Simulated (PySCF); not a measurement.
These are PySCF with B3LYP-D3(BJ)/def2-TZVP // B3LYP-D3(BJ)/def2-SVP values and carry that method's errors. All species are isolated molecules in the gas phase. One relaxed conformer stands for a flexible species; it need not be the lowest. B3LYP has the VWN-RPA correlation part, as in Gaussian. Delta-SCF ions had no search for a lower state. Excitations are Tamm–Dancoff values on a coarser integration grid. The basis has no diffuse functions, so Rydberg states are missing or too high.

Reference species: [In(Cl)3(NH3)] (neutral, multiplicity 1).

```json
{
  "vertical ionisation energy (Delta-SCF)": "10.44 eV",
  "HOMO–LUMO gap": "6.11 eV",
  "S1 excitation (TDA)": "5.05 eV"
}
```

Changed species: [In(Cl)3(CH3OH)] (adduct with CH3OH; the reference has adduct with NH3).

### Question
Give the shifts of the vertical ionisation energy (Delta-SCF), HOMO–LUMO gap and S1 excitation (TDA).

### Answer
the vertical ionisation energy (Delta-SCF) rises by 0.17 eV, to 10.61 eV; the HOMO–LUMO gap drops by 0.12 eV, to 5.99 eV; the S1 excitation (TDA) drops by 0.12 eV, to 4.93 eV.
